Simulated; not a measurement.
Values are calculated unless marked as measured or tabulated.
Ionisation ladder of protactinium, from Pa44+ to Pa65+. Each ion is in the ground configuration listed by NIST, and IE = E(next ion) - E(this ion). Code: a radial shooting solver on a logarithmic mesh with Libxc functionals. Model: scalar-relativistic Kohn-Sham, PBE, spin-polarised, spherical densities, finite nucleus; open shells are filled with parallel spins first (spin-orbit coupling, left out, can overturn this in heavy ions); Fermi nuclear charge, rms radius 5.6995 fm.

species      configuration  E (hartree)  IE, Delta-SCF (eV)  <r> HOMO (bohr)  IE, NIST (eV)       kind  error (eV)
Pa44+        [Kr] 4d10 4f1  -25972.5181              2122.0            0.302           2130     theory        -8.0
Pa45+            [Kr] 4d10  -25894.5362              2506.3            0.324           2483     theory       +23.3
Pa46+             [Kr] 4d9  -25802.4329              2575.4            0.322           2550     theory       +25.4
Pa47+             [Kr] 4d8  -25707.7869              2645.0            0.320           2620     theory       +25.0
Pa48+             [Kr] 4d7  -25610.5849              2714.8            0.318           2696     theory       +18.8
Pa49+             [Kr] 4d6  -25510.8163              2784.9            0.316           2766     theory       +18.9
Pa50+             [Kr] 4d5  -25408.4735              2873.9            0.314           2837     theory       +36.9
Pa51+             [Kr] 4d4  -25302.8614              2946.2            0.312           2968     theory       -21.8
Pa52+             [Kr] 4d3  -25194.5892              3019.0            0.311           3040     theory       -21.0
Pa53+             [Kr] 4d2  -25083.6440              3092.0            0.309           3119     theory       -27.0
Pa54+             [Kr] 4d1  -24970.0155              3165.2            0.307           3193     theory       -27.8
Pa55+                 [Kr]  -24853.6965              3568.4            0.309           3488     theory       +80.4
Pa56+    [Ar] 3d10 4s2 4p5  -24722.5592              3640.1            0.308           3558     theory       +82.1
Pa57+    [Ar] 3d10 4s2 4p4  -24588.7884              3710.9            0.307           3637     theory       +73.9
Pa58+    [Ar] 3d10 4s2 4p3  -24452.4135              3802.7            0.305           3709     theory       +93.7
Pa59+    [Ar] 3d10 4s2 4p2  -24312.6684              3875.7            0.304           4077     theory      -201.3
Pa60+    [Ar] 3d10 4s2 4p1  -24170.2393              3947.9            0.303           4161     theory      -213.1
Pa61+        [Ar] 3d10 4s2  -24025.1575              4392.8            0.290           4370     theory       +22.8
Pa62+        [Ar] 3d10 4s1  -23863.7243              4476.2            0.289           4454  semi-emp.       +22.2
Pa63+            [Ar] 3d10  -23699.2259              7258.3            0.135           7181     theory       +77.3
Pa64+             [Ar] 3d9  -23432.4893              7425.1            0.135           7341     theory       +84.1
Pa65+             [Ar] 3d8  -23159.6237              7592.7            0.134           7510     theory       +82.7

Reference values: NIST Atomic Spectra Database (exp. = measured, semi-emp. = semi-empirical, theory = theoretical value adopted there). The ionisation energy per charge of the ion left behind rises most, in proportion, at Pa63+ ([Ar] 3d10), from 71.051 to 113.41 eV. Open shells are spherical and high-spin; term and fine-structure splittings are not resolved. Spin-orbit splitting is averaged out at the scalar-relativistic level.

Cost: 23 timed runs behind this took 0.14 to 0.21 s of wall time each (median 0.19 s), on one thread (processor not recorded).
